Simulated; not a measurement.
The numbers below are computed, except where a source is named.
All-electron atom: Be3+ in 1s1. Level of theory: non-relativistic Kohn-Sham, PBEsol, spin-polarised, spherical densities, point nucleus; open shells are filled with parallel spins first (a radial shooting solver on a logarithmic mesh with Libxc functionals).

Normalised radial functions P(r) = r R(r), r in bohr:

r,1s up
0.01259,0.1913
0.01465,0.2209
0.01706,0.2546
0.01986,0.2931
0.02312,0.3368
0.02691,0.3862
0.03133,0.4416
0.03648,0.5036
0.04246,0.5723
0.04943,0.6478
0.05755,0.7299
0.06646,0.8133
0.07737,0.9061
0.09007,1.0023
0.1049,1.0995
0.1221,1.1943
0.1421,1.2828
0.1654,1.3598
0.1926,1.4196
0.2242,1.4560
0.261,1.4629
0.3039,1.4351
0.3538,1.3694
0.4118,1.2653
0.4794,1.1263
0.5582,0.9601
0.6498,0.7786
0.7564,0.5961
0.8806,0.4270
1.025,0.2831
1.193,0.1715
1.389,0.0935

1s up: eigenvalue -191.33 eV, 0 radial nodes, <r> = 0.379 bohr, 90 % of the charge inside 0.674 bohr.

The run behind this took 0.02 s on one thread (processor not recorded).
